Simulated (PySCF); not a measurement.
From one molecule to another.

First species: C4H7ClF2O2S.
InChI=1S/C4H7ClF2O2S/c1-2-3-4(6,7)10(5,8)9/h2-3H2,1H3

Second species: C8H9NO.
InChI=1S/C8H9NO/c9-5-7-1-3-8(6-10)4-2-7/h1-5,9-10H,6H2/b9-5-

Levels: PBE0/pcSseg-1 for dipole moment, HOMO energy, LUMO energy and HOMO–LUMO gap; GFN2-xTB for rotational constant A and rotational constant C. Geometries: GFN2-xTB. All species are isolated and taken at one optimised geometry, non-relativistic unless stated; the electronic structure was computed with PySCF and density fitting.

Dipoles, sizes and rotational constants follow the conformer. The torsions of the flexible species, by atom-mapped SMILES:
- `[CH3:1][CH2:2][CH2:3][C:4]([F:5])([F:6])[S:7](=[O:8])(=[O:9])[Cl:10]`: C1–C2–C3–C4 180°, C2–C3–C4–F5 62°, C3–C4–S7–O8 -65°
- `[H]/[N:1]=[CH:2]\[c:3]1[cH:4][cH:5][c:6]([CH2:7][OH:8])[cH:9][cH:10]1`: N1–C2–C3–C4 177°, C5–C6–C7–O8 72°, H–O8–C7–C6 58°

Question: Which of the two has the higher rotational constant A, and by how much?

Answer: The second: 4.266 GHz against 1.934 GHz, a difference of 2.332 GHz.

Question: Which of the two has the higher HOMO–LUMO gap, and by how much?

Answer: The first: 7.59 eV against 5.74 eV, a difference of 1.85 eV.

Question: Which has the higher LUMO energy?

Answer: The second: -1.62 eV against -1.72 eV, a difference of 0.10 eV.

Question: Which of the two has the higher HOMO energy, and by how much?

Answer: The second: -7.36 eV against -9.31 eV, a difference of 1.95 eV.

Question: Which has the higher rotational constant C?

Answer: The second: 0.615 GHz against 0.555 GHz, a difference of 0.060 GHz.

Question: Which of the two has the higher dipole moment, and by how much?

Answer: The first: 3.53 D against 2.10 D, a difference of 1.43 D.

On the first: A dipole of 3.53 D is allowed in Cs, and pure rotational transitions are dipole-allowed. In atomic units the dipole is 1.39 e·bohr (1 au = 2.5417 D).

On the second: A dipole of 2.10 D is allowed in C1, and pure rotational transitions are dipole-allowed. The dipole matches unit charges of opposite sign 0.44 Å apart (1 e·Å = 4.8032 D). GFN2-xTB frequencies show an imaginary mode (32i cm⁻¹), so this geometry is no minimum at that level.

Timing: of two timed runs behind this (PBE0/pcSseg-1 NMR shielding; inputs of 17 to 19 atoms), the shorter took 39 s of wall time and the longer 80 s, on one thread of Arm Neoverse N1 (where recorded). Some hosts were shared with other jobs.
